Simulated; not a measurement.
Results of a calculation; reference values are marked as such.
Q: The table gives one normalised radial function P(r) = r R(r) of Rg in [Rn] 5f14 6d10 7s1 (r in bohr). Code: a radial shooting solver on a logarithmic mesh with Libxc functionals. Model: scalar-relativistic Kohn-Sham, r2SCAN, spin-polarised, spherical densities, finite nucleus; open shells are filled with parallel spins first (spin-orbit coupling, left out, can overturn this in heavy ions); meta-GGA in the generalised Kohn-Sham scheme; Fermi nuclear charge, rms radius 6.05 fm (estimated from 0.836 A^(1/3) + 0.57 fm).

r           P
0.001571   0.0586
0.002146   0.0637
0.002932   0.0660
0.004005   0.0635
0.005471   0.0535
0.007475   0.0333
0.01021    0.0016
0.01395   -0.0388
0.01906   -0.0771
0.02604   -0.0929
0.03557   -0.0619
0.0486     0.0215
0.06639    0.1116
0.0907     0.1121
0.1239    -0.0269
0.1693    -0.1697
0.2313    -0.0809
0.3159     0.1809
0.4316     0.1925
0.5897    -0.1603
0.8056    -0.3588
1.101     -0.0440
1.503      0.4692
2.054      0.7228
2.806      0.6203
3.834      0.3507
5.237      0.1294
7.155      0.0289

Which n and l does it have? It may be an empty orbital.

A: n = 7, l = 0: the number of nodes gives n - l - 1 = 6, the rise at small r (about r^(l+1), flatter next to the nucleus through relativity) gives l, and the extent must fit the shell. The curve is that of 7s up; the table hardly tells the two spins apart. 7s up: eigenvalue -9.055 eV, 6 radial nodes at r = 0.0103, 0.0454, 0.118, 0.255, 0.520, 1.13 bohr, <r> = 2.54 bohr, 90 % of the charge inside 3.74 bohr.

The run behind this took 0.44 s (wall time) on one thread (processor not recorded).
